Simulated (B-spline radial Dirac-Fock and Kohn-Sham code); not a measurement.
Binding energies of Cm⁵⁵⁺ at several levels of theory

System: curium as Cm⁵⁵⁺, [Kr] 4d5.

The density-functional columns are spherical, spin-unpolarised Dirac-Kohn-Sham results without Breit or QED terms: −ε is minus the orbital energy of the initial state and ΔSCF the difference of two total energies. The reference in the last column comes from Dirac-Fock (average of configuration) total-energy differences with a finite nucleus, the Breit interaction including its frequency dependence, and self-energy and vacuum-polarisation corrections. All numbers are from a B-spline atomic structure program, in eV; a selection of levels is shown. For the 1s level of heavy atoms much of the gap between ΔSCF and the reference is the Breit and QED part, -858.6 eV here; for other levels the error of the functional can be larger.

| level | LDA −ε | LDA ΔSCF | Dirac-Fock |
| --- | --- | --- | --- |
| K | 131235.8 | 132100.4 | 131240.9 |
| L1 | 27316.6 | 27513.0 | 27533.8 |
| L2 | 26522.0 | 26770.3 | 26657.7 |
| L3 | 21784.0 | 21979.5 | 21971.1 |
| M1 | 9108.2 | 9187.5 | 9250.2 |
| M2 | 8747.6 | 8832.3 | 8861.5 |
| M3 | 7616.0 | 7690.6 | 7729.6 |
| M4 | 7053.8 | 7140.2 | 7137.8 |
| M5 | 6827.9 | 6911.1 | 6915.4 |
| N1 | 4184.3 | 4225.7 | 4246.8 |
| N2 | 4021.8 | 4064.0 | 4064.3 |
| N3 | 3650.3 | 3688.8 | 3695.7 |
| N4,5 | 3356.8 | 3396.5 | 3391.5 |

Values without a named source are computed, but for edge energies of neutral atoms, which are taken from tables.
